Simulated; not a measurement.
Values are calculated unless marked as measured or tabulated.
Task: These are the eigenvalues of the occupied orbitals of an atom or ion with whole-number occupations (eV). Code: a radial shooting solver on a logarithmic mesh with Libxc functionals. Model: scalar-relativistic Kohn-Sham, BLYP, spin-polarised, spherical densities, finite nucleus; Fermi nuclear charge, rms radius of each element as measured or else 0.836 A^(1/3) + 0.57 fm.

1s down: -135510.8
1s up: -135510.8
2s up: -25983.88
2s down: -25983.86
2p up: -21084.34
2p down: -21084.32
3s up: -6701.596
3s down: -6701.087
3p up: -5361.100
3p down: -5360.561
3d up: -4307.034
3d down: -4306.608
4s up: -1778.312
4s down: -1777.984
4p up: -1341.444
4p down: -1341.172
4d up: -940.2323
4d down: -939.9287
4f up: -529.3494
4f down: -528.8635
5s up: -416.1204
5s down: -414.5591
5p up: -277.1285
5p down: -275.1295
5d up: -141.5108
5d down: -139.1799
6s up: -71.2074
6s down: -69.1711
6p up: -38.9388
6p down: -37.5029
5f up: -19.1257
5f down: -16.9366

Which element is it, and in what charge state? The configuration may be excited. Open shells, if any, are filled with parallel spins first.

Result: Z = 98, californium, charge +2: Cf2+ in [Rn] 5f10. The list shows which subshells hold electrons but not how many an open one holds; the 1s level, -4979.9 hartree, gives Z - s = 99.8 by -(Z - s)^2/2, which with screening and relativity narrows Z to a few neighbours, and the depths of the outer levels then fix element, charge and occupations together.

Cost: the run behind this took 0.38 s on one thread (processor not recorded).
